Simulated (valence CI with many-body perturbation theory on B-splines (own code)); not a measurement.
Lv34+: electric-dipole lines

Level of theory: configuration interaction combined with many-body perturbation theory (CI+MBPT): four valence electrons over a frozen Dirac-Fock core [Xe] 4f14 5d10, radial functions for each j: 8 s, 8 p, 9 d, 9 f, 6 g, 3 h, 2 i, with the one-electron correlation potential Σ1 (screened to all orders), the two-electron term Σ2, the three-electron term Σ3, Breit, model QED; selected single and double excitations, second order for the rest (own B-spline code, finite nucleus).

The last digits are not significant, and no measured levels were compared; by estimate large intervals hold to a few tenths of a per cent, small ones and those within an open d or f shell to about a per cent. Core correlation moves these levels by up to 15000 cm⁻¹, and in measured spectra 5 to 20 % of such shifts remained as error; rates that hang on mixing are uncertain with them. The start configuration was taken from a lighter ion of the sequence.

Lines 101 to 111 of 111 in falling wavelength, among levels below 246900 cm⁻¹, chosen from the strongest by gf and those to the six lowest levels. Wavelengths and rates use the calculated energies. Electric multipoles are in the length gauge, E1 and E2 with the static RPA response of the core. Weak lines are less certain than strong ones. Lines between different terms over intervals too small for the method are left out, as are lines whose strength nearly cancels. The highest levels of a list are the least certain.

Levels are named by their leading jj configuration (3d3/2^4 stands for four electrons in 3d with j = 3/2), which in mixed levels can hold well under half, so a name can repeat and another be missing. Letters in brackets count levels of one name in rising energy.

| λ vac (Å) | Upper | Lower | A (s⁻¹) | log gf | Branch % |
| --- | --- | --- | --- | --- | --- |
| 636.3 | (5f5/2^3 6s) J=5 | (5f5/2^4) J=4 | 7.35e+03 | -5.31 | 83.7 |
| 633.2 | (5f5/2^2 5f7/2 6s) J=6 | (5f5/2^3 5f7/2) J=5 [a] | 2.01e+01 | -7.80 | 0.1 |
| 627.8 | (5f5/2^2 5f7/2 6s) J=5 | (5f5/2^3 5f7/2) J=5 [a] | 7.77e+02 | -6.30 | 1.1 |
| 626.0 | (5f5/2^2 5f7/2 6s) J=4 | (5f5/2^3 5f7/2) J=4 [a] | 1.04e+04 | -5.26 | 5.3 |
| 624.9 | (5f5/2^3 6s) J=2 [a] | (5f5/2^4) J=2 | 5.92e+05 | -3.76 | 98.0 |
| 578.8 | (5f5/2^2 5f7/2 6s) J=4 | (5f5/2^3 5f7/2) J=5 [a] | 1.57e+04 | -5.15 | 8.0 |
| 578.7 | (5f5/2^3 6s) J=2 [b] | (5f5/2^4) J=2 | 3.93e+04 | -5.01 | 68.2 |
| 552.1 | (5f5/2^3 6s) J=3 | (5f5/2^4) J=2 | 2.74e+05 | -4.06 | 96.3 |
| 493.1 | (5f5/2^3 6s) J=3 | (5f5/2^4) J=4 | 5.76e+01 | -7.83 | 0.0 |
| 428.5 | (5f5/2^2 5f7/2 6s) J=5 | (5f5/2^4) J=4 | 1.05e+04 | -5.50 | 15.0 |
| 405.0 | (5f5/2^2 5f7/2 6s) J=4 | (5f5/2^4) J=4 | 7.12e+04 | -4.80 | 36.2 |

Cost: the run behind this took 5.3 min (wall time) on one thread of Intel Xeon 6975P-C (Granite Rapids). The host was shared with other jobs.
